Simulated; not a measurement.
Trend from Tl to U: ionisation energy by Delta-SCF between NIST ground configurations, and size. Method: scalar-relativistic Kohn-Sham, SCAN, spin-unpolarised, spherical densities, finite nucleus; meta-GGA in the generalised Kohn-Sham scheme; Fermi nuclear charge, rms radius of each element as measured or else 0.836 A^(1/3) + 0.57 fm; computed with a radial shooting solver on a logarithmic mesh with Libxc functionals.

| species | configuration | configuration of the ion | IE (eV) | NIST (eV) | kind | -e(HOMO) (eV) | r at 0.001 e/bohr^3 (bohr) |
|---|---|---|---|---|---|---|---|
| Tl | [Hg] 6p1 | [Hg] | 5.132 | 6.108 | exp. | 2.385 (6p) | 4.55 |
| Pb | [Hg] 6p2 | [Hg] 6p1 | 6.717 | 7.417 | exp. | 3.628 (6p) | 4.74 |
| Bi | [Hg] 6p3 | [Hg] 6p2 | 8.045 | 7.286 | exp. | 4.685 (6p) | 4.79 |
| Po | [Hg] 6p4 | [Hg] 6p3 | 9.387 | 8.418 | exp. | 5.808 (6p) | 4.72 |
| At | [Hg] 6p5 | [Hg] 6p4 | 10.749 | 9.318 | exp. | 6.936 (6p) | 4.64 |
| Rn | [Rn] | [Hg] 6p5 | 12.103 | 10.749 | exp. | 8.054 (6p) | 4.55 |
| Ra | [Rn] 7s2 | [Rn] 7s1 | 5.429 | 5.278 | exp. | 3.355 (7s) | 5.54 |
| Ac | [Rn] 6d1 7s2 | [Rn] 7s2 | 5.028 | 5.380 | exp. | 2.195 (6d) | 5.55 |
| Th | [Rn] 6d2 7s2 | [Rn] 6d1 7s2 | 6.194 | 6.307 | exp. | 3.059 (6d) | 5.45 |
| U | [Rn] 5f3 6d1 7s2 | [Rn] 5f3 7s2 | 5.394 | 6.194 | exp. | 2.301 (6d) | 5.34 |

Reference values: NIST Atomic Spectra Database (exp. = measured, semi-emp. = semi-empirical, theory = theoretical value adopted there). Spin polarisation and multiplet splitting are left out, so open shells lie too high by an amount that depends on their filling. Spin-orbit splitting is averaged out at the scalar-relativistic level.

Beside tabulated values, note that spin-unpolarised runs miss the spin-polarisation part of the exchange energy of open shells, and scalar-relativistic runs lack spin-orbit coupling.

Timing: 20 timed runs behind this needed 0.14 to 0.75 s of wall time each (median 0.17 s), on one thread (processor not recorded).
